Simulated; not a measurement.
Computed with an electronic-structure code on PBE0-D4/def2-TZVP structures; ΔE is electronic, products minus reactants. CBS: MP2 limit from def2 TZ/QZ plus the TZ coupled-cluster correction, frozen cores. Each species was taken in one conformer, which may not be the lowest.

Consider the formal exchange of groups at a B–N bond: `NBNC=O` + `NCF` → `NBN` + `O=CNCF`.

```
 species  CCSD(T)/def2-SVP energy (Eh)
`NBNC=O`                    -249.91581
   `NCF`                    -194.46574
   `NBN`                    -136.95241
`O=CNCF`                    -307.43073
```

Task: Work out ΔE.

Result: ΔE = (-136.95241) + (-307.43073) − (-249.91581) − (-194.46574) = -0.00159 Eh = -4.2 kJ/mol. CCSD(T)/CBS gives -6.6 kJ/mol.

Task: What do rigid-rotor, harmonic-oscillator terms from PBE0-D4/def2-TZVP frequencies (298.15 K, 1 bar) make of the CCSD(T)/CBS value? (An estimate is asked.)

Result: the program gave: ΔZPE = -2.2 kJ/mol, ΔH = -8.1 kJ/mol, ΔS = -2 J/(mol·K), ΔG = -7.6 kJ/mol.

Largest T1 diagnostic among the species: 0.015.

Leaving LDA and LC-ωPBE aside and taking each functional with its dispersion term where it has one, the values, not all of them listed here, spread over 3.0 kJ/mol, from CAM-B3LYP-D4 to BLYP-D4. LDA lies −5.5 kJ/mol from PBE without D4.

Wall-clock times of runs on species here (7 to 10 atoms): CCSD(T)/def2-SVP single point (4 runs), 0.75 to 11 s each; PBE0-D4/def2-TZVP relaxation (4 runs), 8 to 81 s each; PBE0-D4/def2-TZVP vibrational analysis (4 runs), 32 s to 4.6 min each. They ran on 2 threads of various AMD EPYC and Arm Neoverse processors (where recorded). Some hosts were shared, so the times are rough. The program was a development build.
